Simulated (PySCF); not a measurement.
Calculation: B3LYP-D3(BJ)/def2-TZVP (PySCF). Isolated molecules, 0 K electronic values unless said otherwise. One relaxed conformer stands for a flexible species; it need not be the lowest. B3LYP has the VWN-RPA correlation part, as in Gaussian. Delta-SCF ions had no search for a lower state. Excitations are Tamm–Dancoff values on a coarser integration grid. The basis has no diffuse functions, so Rydberg states are missing or too high.

Reference species (SMILES): `S(C)C1CC1` (C–S–C–C torsion 76°) (neutral, multiplicity 1).

```yaml
HOMO–LUMO gap: 6.69 eV
S1 oscillator strength: 0.001
T1 excitation (TDA): 4.93 eV
vertical ionisation energy (Delta-SCF): 8.41 eV
```

Changed species: `N(C)C1CC1` (C–N–C–C torsion 157°) (X = methylamino; the reference has X = methylthio).

Task: Give the shifts of the HOMO–LUMO gap, S1 oscillator strength, T1 excitation (TDA) and vertical ionisation energy (Delta-SCF).

Result: the HOMO–LUMO gap increases by 0.62 eV, to 7.31 eV; the S1 oscillator strength goes up by 0.011, to 0.012; the T1 excitation (TDA) increases by 0.98 eV, to 5.91 eV; the vertical ionisation energy (Delta-SCF) rises by 0.24 eV, to 8.65 eV.
